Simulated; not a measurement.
Polarisabilities and homonuclear dispersion coefficients (atomic units). Method: scalar-relativistic Kohn-Sham, LDA (Slater exchange, Perdew-Wang correlation), spin-unpolarised, spherical densities, finite nucleus; Fermi nuclear charge, rms radius of each element as measured or else 0.836 A^(1/3) + 0.57 fm; computed with a radial shooting solver on a logarithmic mesh with Libxc functionals. Response by self-consistent Sternheimer equations with the Hartree and adiabatic LDA kernel, the relativistic mass of each level held fixed and spin-orbit coupling left out. For heavy and open-shell atoms this level of theory can miss by tens of per cent. "Uncoupled" leaves out the induced potential. Quadrupole and octupole values are given only where no p, d or f shell is open.

species      configuration  alpha1 (bohr^3)  alpha1, uncoupled  alpha2 (bohr^5)  alpha3 (bohr^7)     C6      C8  recommended alpha1
F             [He] 2s2 2p5            4.208              4.898                -                -  11.38       -       3.74 +/- 0.08
Ne+           [He] 2s2 2p5            1.408              1.663                -                -  2.480       -                   -
Sm+           [Xe] 4f6 6s1            75.08              132.8                -                -  662.0       -                   -
Cu           [Ar] 3d10 4s1            39.20              61.39            438.7             6532  250.8   12130        46.5 +/- 0.5
Sr                [Kr] 5s2            178.4              326.1             4482           110000   2756  348500       197.2 +/- 0.2
Br       [Ar] 3d10 4s2 4p5            22.28              33.76                -                -  180.4       -            21 +/- 1
Ca                [Ar] 4s2            146.5              271.8             3204            70860   1953  215900         160.8 +/- 4

Recommended values: Schwerdtfeger and Nagle, table of static dipole polarisabilities (2023 update), measured or computed.

Beside tabulated values, note that spin-unpolarised runs miss the spin-polarisation part of the exchange energy of open shells.

Cost: 7 timed runs behind this took 0.2 to 2 s of wall time each (median 0.53 s), on one thread (processor not recorded).
